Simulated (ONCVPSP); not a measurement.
## Pseudopotential generation for samarium: ONCV, LDA (Perdew-Zunger), scalar-relativistic.

* Element: Sm (Z = 62)
* Generator: ONCVPSP 4.0.1
* Type: optimised norm-conserving Vanderbilt (ONCV)
* Functional: LDA (Perdew-Zunger)
* Relativity: scalar-relativistic
* Frozen core: [Kr] 4d10 4f5
* Valence charge: 11
* Reference configuration: 5s2 5p6 (charge +3)
* Partial waves: 5s: rc 2.05 bohr, ncon 4, nbas 8, qcut 4.5 1/bohr, 1 projector; 5p: rc 1.85 bohr, ncon 4, nbas 8, qcut 4.8 1/bohr, 3 projectors, debl 2.1 Ha; d scattering state at 0.42 Ha: rc 1.85 bohr, ncon 4, nbas 8, qcut 5 1/bohr, local
* Local potential: the d channel
* Core correction: none

In the d channel the program set the typed energies aside and used 0.050 Ha.

**Question.** Does the generator finish with these settings?

**Answer.** Yes, a potential is produced and its reference levels are reproduced.

**Question.** Estimate the cutoffs (Ha) at which the residual kinetic energy of the hardest occupied pseudo-wave falls to 1 and 0.1 mHa per electron.

**Answer.** 12 Ha and 54 Ha.

**Question.** Does the potential have ghost states?

**Answer.** No bound ghost flagged; GHOST(+) flagged for s at 211.4 eV.

**Question.** Which valence shell sets the plane-wave cutoff?

**Answer.** 5p: 12 Ha for 1 mHa per electron, against 9 Ha for 5s.

Its largest configuration-test error is -487 meV (5s2 5p6 5d1 6s2). 1 of 4 tests not solved or not reliable. Not counted: 5s2 5p6 6s2 (all-electron energy unsafe for a near-neutral lanthanide with less than one 5d electron, printed error -963 meV).

Run time: the ONCVPSP run behind this took 3.4 s of wall time on one thread (processor not recorded).
